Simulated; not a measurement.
Results of a calculation; reference values are marked as such.
All-electron atom: Xe in [Xe] (the NIST ground configuration). Code: a radial shooting solver on a logarithmic mesh with Libxc functionals. Model: scalar-relativistic Kohn-Sham, revPBE, spin-polarised, spherical densities, point nucleus.

Local quantities along the radius. ELF = 1/(1 + alpha^2) is the electron localisation function; alpha = (tau - tau_W)/tau_unif compares the Pauli kinetic energy density with that of the uniform gas (summed over spins); r v_xc is r times the local exchange-correlation potential of spin up (hartree bohr); -r V(r) is the screened charge that the Kohn-Sham potential of spin up presents (atomic units); s = |grad rho|/(2 (3 pi^2)^(1/3) rho^(4/3)) is the reduced gradient. tau is taken from the large components.

r (bohr)    ELF    alpha   r v_xc  -r V(r)       s
0.001895  0.999  0.02471  -0.1387    53.51  0.6090
0.002528  0.999  0.02659  -0.1638    53.33  0.5629
0.003372  0.999  0.02985  -0.1963    53.08  0.5344
0.004497  0.999  0.03529  -0.2366    52.76  0.5213
0.005998  0.998  0.04455  -0.2847    52.34  0.5228
0.007936  0.996  0.06045  -0.3377    51.80  0.5390
0.01058   0.992  0.09164  -0.3957    51.08  0.5724
0.01412   0.976   0.1577  -0.4515    50.16  0.6241
0.01883   0.912   0.3116  -0.4966    48.99  0.6884
0.02491   0.696   0.6605  -0.5231    47.57  0.7278
0.03323   0.386    1.262  -0.5360    45.77  0.6403
0.04432   0.341    1.391  -0.5851    43.60  0.3976
0.05911   0.574   0.8610  -0.7286    41.05  0.2814
0.07884   0.748   0.5811  -0.8603    38.05  0.3623
0.1043    0.653   0.7289  -0.9021    34.70  0.4931
0.1391    0.351    1.359  -0.8726    30.84  0.4502
0.1856    0.451    1.103   -1.006    26.79  0.2226
0.2475    0.739   0.5939   -1.201    22.65  0.3188
0.3275    0.673   0.6971   -1.161    18.69  0.5927
0.4368    0.206    1.965  -0.9138    14.75  0.5871
0.5825    0.528   0.9446   -1.139    11.32  0.1830
0.7769    0.766   0.5524   -1.289    8.165  0.4244
1.036     0.502   0.9950   -1.118    5.548  0.7311
1.371     0.263    1.672  -0.9304    3.654  0.6582
1.829     0.641   0.7482   -1.024    2.413  0.5266
2.439     0.810   0.4836  -0.9953    1.522  0.8365
3.253     0.648   0.7365  -0.7572   0.8937   1.505
4.304     0.257    1.701  -0.5140   0.5378   2.891
5.741     0.030    5.679  -0.4335   0.4357   6.738
7.657     0.001    31.75  -0.2263   0.2264   21.11

On this mesh the ELF has minima near r = 0.038, 0.16, 0.44, 1.4 bohr, which separate the shells, and maxima near 0.0011 (1.00), 0.079 (0.75), 0.29 (0.76), 0.78 (0.77), 2.4 (0.81).

Cost: the run behind this needed 0.22 s (wall time) on one thread (processor not recorded).
